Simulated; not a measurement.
Reactions of `[CH3][Al]([F])[N]=C=O`.

Gas-phase electronic energies from the program, PBE0-D4/def2-TZVP geometries. CBS: MP2 limit from def2 TZ/QZ plus the TZ coupled-cluster correction, frozen cores. This one scheme is used for every species, atoms too. For atomizations the MP2-based limit and the directly extrapolated one differ by several kJ/mol either way, and by 10 to 25 for some Ge, Se and Sn compounds, so smaller differences from it don't rank the levels. Functionals use def2-TZVPP. Open shells (•) are unrestricted, without spin–orbit coupling. Spin–orbit coupling would lower the free atoms: a little for Al, C, F, O. Elements past krypton have def2 core potentials. Bonds to I, Sn are less sure, by a few kJ/mol each and by 10 to 20 or more in all where they break to atoms, as the def2 sets lack core-valence functions. One conformer a species, not always the lowest.

```tsv
reaction	HF/CBS(def2) (eV)	CCSD/CBS(def2) (eV)	ωB97X-V (eV)	CCSD(T)/CBS(def2) (eV)
`[CH3][Al]([F])[N]=C=O` + `C[NH][SnH2][OH]` → `C[NH][SnH2][O]C` + `O=C=[N][AlH][F]`	0.98	1.13	1.07	1.13
`[CH3][Al]([F])[N]=C=O` + H–F → `O=C=[N][Al]([F])[F]` + CH₄	-2.01	-1.80	-1.78	-1.77
`[CH3][Al]([F])[N]=C=O` + H₂ → `[CH3][AlH][N]=C=O` + H–F	1.74	1.75	1.76	1.77
`[CH3][Al]([F])[N]=C=O` + HI → `[CH3][Al]([F])[I]` + `N=C=O`	0.04	-0.07	-0.05	-0.10
`[CH3][Al]([F])[N]=C=O` + H₂ → `O=C=[N][AlH][F]` + CH₄	-0.44	-0.22	-0.22	-0.18
`[CH3][Al]([F])[N]=C=O` + CH₄ → `[CH3][Al]([CH3])[N]=C=O` + H–F	2.21	2.00	2.01	1.98
`[CH3][Al]([F])[N]=C=O` + `[SiH3]S` → `[CH3][Al]([F])[S][SiH3]` + `N=C=O`	0.52	0.31	0.28	0.26
`[CH3][Al]([F])[N]=C=O` + CH₃NH₂ → `C[NH][Al]([CH3])[F]` + `N=C=O`	0.78	0.61	0.58	0.58
`[CH3][Al]([F])[N]=C=O` → Al• + 2 C• + F• + 3 H• + N• + O•	29.14	40.27	41.27	41.12
`[CH3][Al]([F])[N]=C=O` + HCl → `O=C=[N][Al]([F])[Cl]` + CH₄	-1.74	-1.59	-1.56	-1.57
```

Largest T1 diagnostic: 0.018, for Al•.

Wall times of runs on species here (2 to 14 atoms): PBE0-D4/def2-TZVPP single point (19 runs), 0.05 to 3.4 s each on 2 to 4 threads, plus one NVIDIA H100 GPU for one of the runs; PBE0-D4/def2-TZVP vibrational analysis (16 runs), 0.15 s to 2.7 min each on 2 to 4 threads. They ran on various AMD EPYC, Arm Neoverse and Intel Xeon processors (where recorded). Some hosts and some GPUs were shared with other jobs. The program was a development build.
